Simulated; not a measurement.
Reactions of C$_{2}$H$_{8}$FNOSi (`CO[Si](C)(N)F`).

Calculated with an electronic-structure code (gas phase, PBE0-D4/def2-TZVP geometries, no zero-point term in ΔE). CCSD(T)/CBS is the MP2 limit (def2-TZVPP, def2-QZVPP) plus CCSD(T) − MP2 in def2-TZVPP, frozen cores. This one scheme is used for every species. For Ge outer-core shells are correlated without core-valence functions, which leaves a few kJ/mol of doubt a bond. Scalar relativity is left out up to krypton. Each species was taken in one conformer, which may not be the lowest.

(1) Order these by ΔE at CCSD(T)/CBS, lowest first. (Best estimate.)
A. `CO[Si](C)(N)F` + HCl → `C[Si](N)(F)Cl` + CH₃OH
B. `CO[Si](C)(N)F` + H–F → `CO[Si](N)(F)F` + CH₄
C. `CO[Si](C)(N)F` + `N[Si](O)(O)O` → `CO[Si](N)(O)O` + `CO[SiH](N)F`
D. `CO[Si](C)(N)F` → `C[Si]F` + `CON`
E. `CO[Si](C)(N)F` + GeH₄ → `CO[Si](C)(F)[GeH3]` + NH₃
F. `CO[Si](C)(N)F` + HCl → `CO[Si](N)(F)Cl` + CH₄

Largest T1 diagnostic: 0.014, for `C[Si]F`.

Answers

(1) B (-36.9 kcal/mol), F (-24.9 kcal/mol), A (+1.9 kcal/mol), E (+15.0 kcal/mol), C (+26.3 kcal/mol), D (+145.0 kcal/mol).

Wall-clock times of runs on species here: PBE0-D4/def2-TZVP vibrational analysis (14 runs), 1.2 s to 4.8 min each. They ran on 2 to 4 threads of various AMD EPYC and Arm Neoverse processors (where recorded), plus one NVIDIA H100 GPU for one of the runs. Some shared hosts and GPUs; development build.
